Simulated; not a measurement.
Reaction (redistribution): `F[SiH]([SeH])O[SiH3]` + `C=C[SiH](F)F` → `C=C[SiH](F)O[SiH3]` + `F[SiH](F)[SeH]`

Isolated molecules relaxed with PBE0-D4/def2-TZVP; ΔE leaves out vibrations. CCSD(T)/CBS adds triple-zeta CCSD(T) − MP2 to the extrapolated MP2 energy (def2 sets, frozen cores). DFT in def2-TZVPP. For Se outer-core shells are correlated without core-valence functions, which leaves a few kJ/mol of doubt a bond. Scalar relativity is left out up to krypton. Each species was taken in one conformer, which may not be the lowest.

(1) Is it downhill or uphill in electronic energy at CCSD(T)/CBS, and by how much? (Best estimate.)

(2) What do these levels give: revPBE-D4, r2SCANh-D4, RPA@PBE/def2-TZVPP, HF/def2-QZVPP, HF/CBS(def2), MP2/CBS(def2)? (Estimate.)

Largest T1 diagnostic among the species: 0.012.

Answers

(1) Computed: Uphill: ΔE = +0.05 eV.

(2) Computed: revPBE-D4 0.04, r2SCANh-D4 0.04, RPA@PBE/def2-TZVPP 0.04, HF/def2-QZVPP 0.03, HF/CBS(def2) 0.03, MP2/CBS(def2) 0.06 eV.

Leaving LDA and LC-ωPBE aside and taking each functional with its dispersion term where it has one, the values, not all of them listed here, spread over 0.02 eV, from B97M-V to BHLYP-D4.

Wall times of runs on species here: PBE0-D4/def2-TZVP vibrational analysis (4 runs), 77 s to 3.5 min each. They ran on 2 to 4 threads (processor not recorded), plus one NVIDIA H100 GPU for one of the runs. Some shared GPUs; development build.
